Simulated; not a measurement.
Results of a calculation; reference values are marked as such.
The neon ion Ne+, configuration [He] 2s2 2p4.75 3p0.25 (fractional occupations, a model configuration).

Level of theory: scalar-relativistic Kohn-Sham, BLYP, spin-unpolarised, spherical densities, point nucleus (a radial shooting solver on a logarithmic mesh with Libxc functionals).

Energy parts (hartree):
total: -128.02761
kinetic: 128.04649
electron-nucleus: -301.86456
Hartree: 57.58139
exchange-correlation: -11.79092

Orbitals (lengths in bohr, moments of r in powers of bohr; <r^-3> diverges for s and p1/2; r(max) is where P^2 peaks):
| orbital | occ. | eigenvalue (hartree) | <r^-3> | <r> | r(max) | <r^2> |
|---|---|---|---|---|---|---|
| 1s | 2 | -31.56806 | - | 0.1579 | 0.1026 | 0.03365 |
| 2s | 2 | -2.16873 | - | 0.8565 | 0.6682 | 0.8852 |
| 2p | 4.75 | -1.31505 | 13.34 | 0.8654 | 0.5955 | 0.9665 |
| 3p | 0.25 | -0.20228 | 0.6948 | 4.282 | 3.566 | 21.34 |

The highest occupied level is 3p at -5.504 eV. The density falls to 0.001 e/bohr^3 at r = 2.81 bohr.

Run time: the run behind this took 0.07 s of wall time on one thread (processor not recorded).
